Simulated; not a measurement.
Input (RPA@PBE/cc-pVQZ):

Input:
```yaml
crystal:
  periodic: [false, false, false]
  atoms:
    - {symbol: C, position_ang: [-1.54239160, 0.14966775, -0.06167306]}
    - {symbol: C, position_ang: [-0.21272039, -0.48333741, -0.22325539]}
    - {symbol: C, position_ang: [0.97966684, 0.23859983, -0.65101960]}
    - {symbol: O, position_ang: [0.89446574, -0.05956607, 0.82943703]}
    - {symbol: H, position_ang: [-2.08877611, -0.28467441, 0.77538915]}
    - {symbol: H, position_ang: [-2.11210549, -0.07007489, -0.97071802]}
    - {symbol: H, position_ang: [-1.48426528, 1.23432464, 0.03979722]}
    - {symbol: H, position_ang: [-0.16506973, -1.56499507, -0.25622852]}
    - {symbol: H, position_ang: [0.91132549, 1.29676390, -0.87149703]}
    - {symbol: H, position_ang: [1.82265005, -0.29118867, -1.07286526]}
    - {symbol: H, position_ang: [0.61318598, 0.72679204, 1.33631456]}
basis:
  gaussian:
    orbitals: cc-pVQZ
hamiltonian:
  xc: pbe
total_charge: 1
magnetization: {spin_polarized: false}
correlation: {method: rpa, electrons: outside_noble_gas}
```

End of the output:

```
integrals: 2.81 GiB planned
2503 factors; integrals over basis functions are off by at most 1.2e-3 eV
mean field: 4.51 GiB planned
mean field evaluation 1: about -5241.7243 eV, gradient 9.1e1 eV
mean field evaluation 2: about -5241.7222 eV, gradient 9.1e1 eV
mean field evaluation 4: about -5257.6744 eV, gradient 2.8e1 eV
mean field evaluation 8: about -5259.1034 eV, gradient 1.7e-1 eV
mean field evaluation 16: about -5259.1033 eV, gradient 4.8e-5 eV
mean field -5259.10332942 eV, -193.2684826079 hartree, gradient 6.8e-6 eV, S^2 0.000000; 0 other end points of the search recorded, 0 dependent functions left out
4 core orbitals not correlated
reference -5232.00284938 eV, -192.2725583360 hartree; 12, 12 occupied and 414, 414 virtual orbitals, 2503 factors
Total energy: -5267.50207994 eV, -193.5771309966 hartree
```
